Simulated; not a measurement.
Basis-set extrapolation for CH₆AlB₂F (PBE0-D4/def2-TZVP geometry, frozen core). Multiplicity 1, RHF reference.

```tsv
	def2-TZVPP	def2-QZVPP
HF	-432.194776	-432.211289
MP2 correlation	-0.718945	-0.773415
CCSD(T) correlation	-0.791819	not run
```

Energies in hartree. Use E(X) = E(∞) + A·exp(−7.88·√X) for Hartree–Fock and E(X) = E(∞) + B·X^(−2.97) for correlation, with X = 3 and 4, and add CCSD(T) minus MP2 of the smaller set to the MP2 limit.

**Question.** What is the CCSD(T) energy at the basis-set limit?

**Answer.** HF limit: -432.211289 + (-0.016513) × 0.13774 = -432.21356. MP2 limit: -0.773415 + (-0.054470) × 0.74074 = -0.81376. Higher-order term: -0.791819 − (-0.718945) = -0.07287. Total: -433.10019 hartree, 298.2 kJ/mol below CCSD(T)/def2-TZVPP.

Wall-clock times of runs on this molecule (11 atoms): PBE0-D4/def2-TZVPP single point, 2.8 s; PBE0-D4/def2-TZVP vibrational analysis, 2.3 min. They ran on 4 threads (processor not recorded). The program was a development build.
